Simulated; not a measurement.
PBE against PBE0 for RuF6 (SMILES [F][Ru]([F])([F])([F])([F])[F]). Each level is taken at its own relaxed geometries (where no basis is named, def2-TZVP with def2 ECPs; DFT functionals carry a dispersion term only where D3 is named).

The structure compared is the lowest at PBE0 among those that both levels reach and that pass the checks made (modes over 15 cm⁻¹, clear bonding, no singlet with degenerate open orbitals and, where defined, T1 under 0.022 for singlets or 0.03 for open shells and <S²> within 0.1 of the pure value). Its geometry at PBE0:

```xyz
7

Ru    -0.0001     0.0000     0.0000
F      1.0990    -0.4129    -1.3739
F     -1.0991     0.4128     1.3740
F     -1.1212     0.7995    -1.1705
F     -0.8750    -1.5696    -0.1943
F      0.8748     1.5696     0.1943
F      1.1211    -0.7995     1.1705
```
Charge 0, spin multiplicity 3.

| quantity | PBE | r2SCAN | B3LYP (VWN5) | PBE0 | PBE − PBE0 |
|---|---|---|---|---|---|
| mean F–Ru bond of the triplet (Å) | 1.843 | 1.823 | 1.825 | 1.807 | +0.036 |
| highest mode of the triplet (cm⁻¹) | 694 | 731 | 730 | 753 | -59 |
| harmonic zero-point energy of the triplet (kcal/mol) | 8.56 | 8.84 | 8.45 | 8.26 | +0.30 |

From some starts the two end differently, for example:
- multiplicity 5: PBE gives same bonds, octahedral (the run ended at Oh, which need not be the quintet's true minimum; Ru(VI) is d², so a quintet needs an electron moved from the fluorides to the metal); PBE0 gives same bonds, six-coordinate with largest angles of 175° and 162° (C2v minimum, +20.6 kcal/mol above the structure compared).

Open shells are unrestricted. Only some starts were tried; other isomers or loose complexes may lie lower. Multiplicity 1 is left out (<S²> = 1.004 at PBE0). Modes are matched by rank, not by symmetry. The multiplicity alone is fixed; the levels may sit in different spatial states. 

PBE0 is itself an approximate functional, so these are differences between two approximations. Differences are taken before rounding.
Like structures have the same bonds, angles within 12° and torsions within 30°; open shells and d-metal species must also agree within 0.045 Å and 12 % in the top mode, and such a diatomic may not be both longer by over 0.015 Å and stiffer by over 3 % at one level, to screen out the grossest mismatches of electronic state.
Spin–orbit coupling is left out, which matters for heavy atoms.
Bonds are judged by distance (1.2 times the sum of covalent radii, 1.32 for bridging hydrogen, 1.5 where pieces are held stiffly; atoms across a flat four-ring of two O, N, S or halogen bridges, and doubly bridged s-block atoms, are not joined).
